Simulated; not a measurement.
An input meant for Ag4H4⁺ (charge 1, doublet; atoms displaced at random, 0.08 Å in each coordinate).

```yaml
crystal:
  periodic: [false, false, false]
  atoms:
    - {symbol: Ag, position_ang: [-0.078717, -1.666734, -0.007194]}
    - {symbol: Ag, position_ang: [-2.163248, 0.115402, 0.042354]}
    - {symbol: Ag, position_ang: [2.163995, -0.143900, 0.134699]}
    - {symbol: Ag, position_ang: [0.022386, 1.681232, 0.026013]}
    - {symbol: H, position_ang: [-1.880710, -1.778548, 0.007349]}
    - {symbol: H, position_ang: [1.624264, -1.750721, 0.059028]}
    - {symbol: H, position_ang: [1.957747, 1.578080, -0.001553]}
    - {symbol: H, position_ang: [-1.609095, 1.721575, -0.080585]}
basis:
  gaussian: {orbitals: def2-TZVPD}
total_charge: 1
magnetization: {spin_polarized: true, initial_magnetization: 1}
hamiltonian: {xc: {name: B3LYP5}}
smearing: {width: 0.1}
output: {forces: true}
```

```sh
$ dft run in.yaml --threads 4 --pin off --events-out ev --progress --plain --max-ram 4787MiB
```

Shortened log:

```
Error: YAML parse error: error: line 17 column 1: unknown field `smearing`, expected one of crystal, accuracy, basis, kpoints, hamiltonian, magnetization, projection, total_charge, correlation, batch, efield, external_charges, scf, relax, neb, saddle, md, ramp, phonons, dielectric, real_time, elastic, magnetic_configurations, gw, evaluate, workflow, output, checkpoint, execution
15 | magnetization: {spin_polarized: true, initial_magnetization: 1}
16 | hamiltonian: {xc: {name: B3LYP5}}
17 | smearing: {width: 0.1}
18 | output: {forces: true}
```

In this input the input holds a key that doesn't belong there. The program refused the input.

Timing: the calculation behind this (8 atoms in its input) lasted 0.05 s of wall time on 4 threads of Intel Xeon at 2.5 GHz. The host was shared, so the time is rough. The program was a development build.
